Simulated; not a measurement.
Series SiMe3X: r2SCAN-D4/def2-TZVP single points on relaxed structures, gas phase. Binding counts from free atoms in the multiplicity of their measured ground term, without zero-point energy. The structures are stationary points that may keep the symmetry of their start.

```tsv
species	atoms	state	geometry	HOMO (eV)	LUMO (eV)	gap (eV)	binding per atom (eV)	point group (within 0.1 Å)
SiHMe3 (C3H10Si)	14	singlet	PBE-D4/def2-SVP	-7.50	1.05	8.55	3.83	C3v
SiClMe3 (C3H9ClSi)	14	singlet	PBE-D4/def2-SVP	-7.31	0.74	8.05	3.90	C3v
Si(OMe)Me3 (C4H12OSi)	18	singlet	r2SCAN-D4/def2-SVP	-6.41	0.84	7.25	4.00	Cs
SiEtMe3 (C5H14Si)	20	singlet	PBE-D4/def2-SVP	-6.78	0.77	7.55	3.97	–
Si(NMeEt)Me3 (C6H17NSi)	25	singlet	PBE-D4/def2-SVP	-4.89	0.69	5.58	3.99	–
SiMe3(NHtBu) (C7H19NSi)	28	singlet	r2SCAN-D4/def2-SVP	-5.29	0.55	5.84	4.04	–
```

(1) Estimate the rows for SiMe3(NHMe) (C4H13NSi) (singlet, PBE-D4/def2-SVP geometry); Si(eta1-allyl)Me3 (C6H14Si) (singlet, PBE-D4/def2-SVP geometry).

(1) 
```tsv
species	atoms	state	geometry	HOMO (eV)	LUMO (eV)	gap (eV)	binding per atom (eV)	point group (within 0.1 Å)
SiMe3(NHMe) (C4H13NSi)	19	singlet	PBE-D4/def2-SVP	-5.26	0.74	6.01	3.91	–
Si(eta1-allyl)Me3 (C6H14Si)	21	singlet	PBE-D4/def2-SVP	-5.88	-0.47	5.41	4.10	–
```

The gap (eV) runs from 5.41 (Si(eta1-allyl)Me3) to 8.55 (SiHMe3).

Timing: 33 of the runs behind this (inputs of 14 to 28 atoms) took 2.7 to 38 s of wall time each (median 10 s), on 2 to 4 threads of various AMD EPYC, Arm Neoverse and Intel Xeon processors, plus one NVIDIA H100 GPU for 12 of the runs. The hosts and some GPUs were shared, so the times are rough. The program was a development build.
